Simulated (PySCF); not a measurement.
Compound: 3-nitrotoluene, C₇H₇NO₂.
Bonds: C1–C2, C2–C3 (aromatic), C3–C4 (aromatic), C4–C5 (aromatic), C5–C6 (aromatic), C6–N7, N7–O8 (double), N7–O9, C6–C10 (aromatic), C2–C10 (aromatic). Hydrogens: H11, H12, H13 on C1; H14 on C3; H15 on C4; H16 on C5; H17 on C10.

The same species was optimised twice, with GFN2-xTB and with PBE0-D3(BJ)/def2-SVP (PySCF), and the same property calculations (PySCF, gas phase) were run on both structures.

```
     coordinate  GFN2-xTB  PBE0-D3(BJ)/def2-SVP  change
      C6–N7 (Å)     1.441                 1.470  +0.029
     C2–C10 (Å)     1.386                 1.396  +0.010
      C4–C5 (Å)     1.383                 1.392  +0.009
      C2–C3 (Å)     1.394                 1.403  +0.009
      C3–C4 (Å)     1.385                 1.393  +0.008
      C1–C2 (Å)     1.496                 1.501  +0.005
      N7–O9 (Å)     1.213                 1.211  -0.002
      N7=O8 (Å)     1.213                 1.211  -0.002
     C6–C10 (Å)     1.389                 1.391  +0.002
      C5–C6 (Å)     1.389                 1.389   0.000
  C5–C6–C10 (°)     121.5                 122.6    +1.1
   C4–C5–C6 (°)     118.6                 117.9    -0.7
   C5–C6–N7 (°)     119.4                 118.8    -0.6
   O8–N7–O9 (°)     124.5                 125.1    +0.6
  N7–C6–C10 (°)     119.1                 118.7    -0.4
  C3–C2–C10 (°)     118.5                 118.1    -0.4
   C6–N7–O9 (°)     117.7                 117.3    -0.4
   C1–C2–C3 (°)     120.4                 120.7    +0.3
C5–C6–N7–O8 (°)       180                  -176      +4
```

Rotational constants: A = 2710, B = 999.4, C = 733.4 MHz (GFN2-xTB) against A = 2680, B = 987.6, C = 725.3 MHz (PBE0-D3(BJ)/def2-SVP). Atoms that the bonding makes alike are paired by their places after alignment.

On the GFN2-xTB structure: HOMO (eV) -7.82 [PBE0/pcSseg-1]; LUMO (eV) -2.48 [PBE0/pcSseg-1]; dipole (D) 5.03 [PBE0/pcSseg-1]; GIAO shielding of C1 (ppm) 163.2 [PBE0/pcSseg-1]; GIAO shielding of C2 (ppm) 41.7 [PBE0/pcSseg-1]; GIAO shielding of C3 (ppm) 45.1 [PBE0/pcSseg-1]; GIAO shielding of C4 (ppm) 52.8 [PBE0/pcSseg-1]; GIAO shielding of C5 (ppm) 57.8 [PBE0/pcSseg-1]; GIAO shielding of C6 (ppm) 35.9 [PBE0/pcSseg-1]; GIAO shielding of N7 (ppm) -127.7 [PBE0/pcSseg-1]; GIAO shielding of O8/O9 (mean) (ppm) -288.4 [PBE0/pcSseg-1].

Q: What do these properties become on the PBE0-D3(BJ)/def2-SVP structure?

A: 
| property | level | on GFN2-xTB | on PBE0-D3(BJ)/def2-SVP | change |
| --- | --- | --- | --- | --- |
| HOMO (eV) | PBE0/pcSseg-1 | -7.82 | -7.79 | +0.03 |
| LUMO (eV) | PBE0/pcSseg-1 | -2.48 | -2.41 | +0.07 |
| dipole (D) | PBE0/pcSseg-1 | 5.03 | 4.93 | -0.10 |
| energy, GFN2-xTB geometry as zero (kcal/mol) | PBE0/pcSseg-1 | 0.0 | -0.4 | -0.4 |
| GIAO shielding of C1 (ppm) | PBE0/pcSseg-1 | 163.2 | 161.4 | -1.8 |
| GIAO shielding of C2 (ppm) | PBE0/pcSseg-1 | 41.7 | 39.8 | -1.9 |
| GIAO shielding of C3 (ppm) | PBE0/pcSseg-1 | 45.1 | 43.3 | -1.8 |
| GIAO shielding of C4 (ppm) | PBE0/pcSseg-1 | 52.8 | 50.6 | -2.2 |
| GIAO shielding of C5 (ppm) | PBE0/pcSseg-1 | 57.8 | 57.3 | -0.5 |
| GIAO shielding of C6 (ppm) | PBE0/pcSseg-1 | 35.9 | 31.9 | -4.0 |
| GIAO shielding of N7 (ppm) | PBE0/pcSseg-1 | -127.7 | -128.4 | -0.7 |
| GIAO shielding of O8/O9 (mean) (ppm) | PBE0/pcSseg-1 | -288.4 | -282.2 | +6.2 |

The heavy atoms differ by 0.033 Å rms after alignment (one structure mirrored). Among bonds between heavy atoms C6–N7 changes most (+0.029 Å). Changes are differences of the printed values. Neither structure is proved a minimum here.

The values belong to the conformer `[CH3:1][c:2]1[cH:3][cH:4][cH:5][c:6]([N+:7](=[O:8])[O-:9])[cH:10]1`: C5–C6–N7–O8 -176°.

Wall time of the runs with 17 atoms in the input: PBE0/pcSseg-1 NMR shielding (2 runs), 26 to 40 s each; PBE0-D3(BJ)/def2-SVP geometry optimisation, 1.7 min. They ran on one thread of Arm Neoverse V2 (where recorded). This isn't a like-for-like benchmark. Some hosts were shared, so the times are rough.
